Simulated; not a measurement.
Charge is removed step by step from the 6s1/2 level of the curium ion Cm+, starting from [Rn] 5f7 7s2. Calculated with a radial shooting solver on a logarithmic mesh with Libxc functionals: Dirac Kohn-Sham, PBE, spin-unpolarised, spherical densities, finite nucleus; open shells are shared between the two j in proportion to 2j + 1; Fermi nuclear charge, rms radius 5.8153 fm.

removed (e)  E - E(0) (eV)  eigenvalue (eV)  E minus straight line (eV)
0                    0.000          -63.377                       0.000
0.25                16.227          -66.448                      -1.184
0.5                 33.231          -69.596                      -1.590
0.75                51.030          -72.812                      -1.201
1                   69.642          -76.090                       0.000

Removing the whole electron costs 69.642 eV by Delta-SCF, against 63.377 eV from minus the eigenvalue at the starting occupation. Slater's transition state (half an electron removed) gives 69.596 eV. Integrating minus the eigenvalue over the occupation (Janak's theorem) gives 69.642 eV. The mean slope of the eigenvalue, de/dn, is 12.7 eV per electron.

Time and hardware: 5 timed runs behind this needed 0.21 to 0.22 s of wall time each (median 0.21 s), on one thread (processor not recorded).
